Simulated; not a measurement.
Reactions of `NCBBr`.

Program: an electronic-structure code. Geometries: PBE0-D4/def2-TZVP. ΔE: electronic, gas phase. CCSD(T)/CBS is the MP2 limit (def2-TZVPP, def2-QZVPP) plus CCSD(T) − MP2 in def2-TZVPP, frozen cores. This one scheme is used for every species. Double bonds are as drawn, so ΔE can hold a change between cis and trans. For Br, Ge outer-core shells are correlated without core-valence functions, which leaves a few kJ/mol of doubt a bond. Scalar relativity is left out up to krypton. One conformer a species, not always the lowest.

(1) Order these by ΔE at CCSD(T)/CBS, lowest first. (Estimate.)
A. `NCBBr` + `F[SiH2]C[SiH2]Cl` → `Cl[SiH2]BBr` + `NCC[SiH2]F`
B. `NCBBr` + `CC=C=S` → `S=C=CBBr` + `CCN`
C. `NCBBr` + CH₃OH → `COBCN` + HBr
D. `NCBBr` + `F/C=C/[SiH3]` → `NCB/C=C/F` + `[SiH3]Br`
E. `NCBBr` + HCl → `NCBCl` + HBr
F. `NCBBr` + `C[SiH2][GeH2][CH3]` → `C[SiH2]BBr` + `[CH3][GeH2][CH2]N`

Largest T1 diagnostic: 0.016, for `CC=C=S`.

Results:

(1) B (-60.5 kJ/mol), C (-49.9 kJ/mol), D (-21.3 kJ/mol), E (-5.0 kJ/mol), F (+60.2 kJ/mol), A (+77.6 kJ/mol).

Wall times of runs on species here: PBE0-D4/def2-TZVP vibrational analysis (12 runs), 1.5 s to 2.9 min each. They ran on 2 to 4 threads of various AMD EPYC, Arm Neoverse and Intel Xeon processors (where recorded). Some shared hosts; development build.
